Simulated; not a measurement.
All-electron atom: the francium ion Fr43+ in [Kr] 4d8 (the NIST ground configuration).

All-electron calculation, non-relativistic Kohn-Sham, LDA (Slater exchange, Perdew-Wang correlation), spin-unpolarised, spherical densities, point nucleus; relativity is left out, which matters for an element this heavy. Program: a radial shooting solver on a logarithmic mesh with Libxc functionals.

Energy parts (hartree):
| part | energy |
|---|---|
| total | -21294.6277 |
| kinetic | 21290.4405 |
| electron-nucleus | -47222.2692 |
| Hartree | 4945.5018 |
| exchange-correlation | -308.3008 |

Orbitals (lengths in bohr, moments of r in powers of bohr; <r^-3> diverges for s and p1/2; r(max) is where P^2 peaks; r(90%) holds 90 % of the orbital's charge):
| orbital | occ. | eigenvalue (hartree) | r(max) | r(90%) | <r^-3> |
|---|---|---|---|---|---|
| 1s | 2 | -3354.136 | 0.01155 | 0.0309 | - |
| 2s | 2 | -632.8028 | 0.06260 | 0.112 | - |
| 2p | 6 | -613.4658 | 0.04846 | 0.0993 | 23600 |
| 3s | 2 | -207.3461 | 0.1691 | 0.262 | - |
| 3p | 6 | -198.2189 | 0.1586 | 0.254 | 5390 |
| 3d | 10 | -181.2630 | 0.1239 | 0.229 | 969.4 |
| 4s | 2 | -93.55126 | 0.3546 | 0.509 | - |
| 4p | 6 | -89.41395 | 0.3495 | 0.509 | 1689 |
| 4d | 8 | -81.95033 | 0.3326 | 0.502 | 291.7 |

The highest occupied level is 4d at -2230.0 eV. The electron density at the nucleus is 4.739e+05 e/bohr^3.

Time and hardware: the calculation behind this took 0.12 s of wall time on one thread (processor not recorded).
